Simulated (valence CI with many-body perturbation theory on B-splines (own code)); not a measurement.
The numbers below are computed, except where a source is named.
## Fm67+: what the settings do

Level of theory: configuration interaction combined with many-body perturbation theory (CI+MBPT): five valence electrons over a frozen Dirac-Fock core [Ar] 3d10, radial functions for each j: 6 s, 6 p, 5 d, 3 f, 1 g, with the one-electron correlation potential Σ1 (screened to all orders), the two-electron term Σ2, the three-electron term Σ3, Breit, model QED; selected single and double excitations, second order for the rest, scaled by the run's own slope (own B-spline code, finite nucleus).

The last digits are not significant, and no measured levels were compared; by estimate large intervals hold to a few tenths of a per cent, small ones and those within an open d or f shell to about a per cent. Among the levels kept, up to 410 cm⁻¹ of a level comes from second order outside the variational space, and about a tenth of that is noise between levels of different J, which matters for small intervals.

The reference run has the lowest level (4s^2 4p1/2^2 4p3/2) J=3/2 and an ionisation energy of 4840.60 eV. Its largest variational space holds 10000 state functions.

Levels are named by their leading jj configuration (3d3/2^4 stands for four electrons in 3d with j = 3/2), which in mixed levels can hold well under half, so a name can repeat and another be missing. Letters in brackets count levels of one name in rising energy.

```
                             Level  Reference (cm⁻¹)  Shift (cm⁻¹)
        (4s^2 4p1/2^2 4d3/2) J=3/2           2023280           -20
        (4s^2 4p1/2^2 4d5/2) J=5/2           2897700           +14
        (4s^2 4p1/2 4p3/2^2) J=3/2           3886050           +46
        (4s^2 4p1/2 4p3/2^2) J=5/2           3949330           +33
        (4s^2 4p1/2 4p3/2^2) J=1/2           4036130           +69
        (4s^2 4p1/2^2 4f5/2) J=5/2           5093100           -23
        (4s 4p1/2^2 4p3/2^2) J=5/2           5296470           +13
        (4s^2 4p1/2^2 4f7/2) J=7/2           5364590           -10
        (4s 4p1/2^2 4p3/2^2) J=1/2           5487360           +50
        (4s 4p1/2^2 4p3/2^2) J=3/2           5501980           +30
(4s^2 4p1/2 4p3/2 4d3/2) J=5/2 [a]           5893800           +10
(4s^2 4p1/2 4p3/2 4d3/2) J=3/2 [a]           5905840           +20
```

The ionisation energy moves by +0.027 eV.

**Question.** Which of these changes was made?
A. Davidson tolerance 2e-05 → 0.03
B. selection threshold (hartree) 2e-08 → 1e-05; orbitals per symmetry with explicit Σ2 and valence Breit (the others get mean screening factors) 5 → 3
C. screening of Σ1 on → off

**Answer.** B. selection threshold (hartree) 2e-08 → 1e-05; orbitals per symmetry with explicit Σ2 and valence Breit (the others get mean screening factors) 5 → 3.

Run times: 4 timed runs behind this needed 24 to 33 s of wall time each, on one thread of Arm Neoverse V2. The hosts were shared, so the times are rough.
